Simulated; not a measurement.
Method: PBE-D3(BJ)/def2-SVP run with an electronic-structure code. Gas-phase values, no solvent. One relaxed conformer stands for a flexible species; it need not be the lowest.  In the def2 sets, heavy atoms carry core potentials.

Reference species: Zr6O4(OH)4(CH3CO2)12 (neutral, multiplicity 1).

The HOMO–LUMO gap comes out as 4.06 eV. The vertical ionisation energy (Delta-SCF) comes out as 7.36 eV and the HOMO is -5.92 eV.

After one change: the HOMO–LUMO gap goes up by 0.12 eV; the vertical ionisation energy (Delta-SCF) hardly moves; the HOMO hardly moves.

**Question.** Which change was made? The new species is one of these.
A. Hf6O4(OH)4(CF3CO2)12
B. Zr6O4(OH)4(CF3CO2)12
C. Hf6O4(OH)4(CH3CO2)12
D. Hf6O4(OH)4(CH2=CHCO2)12

**Answer.** C, Hf6O4(OH)4(CH3CO2)12
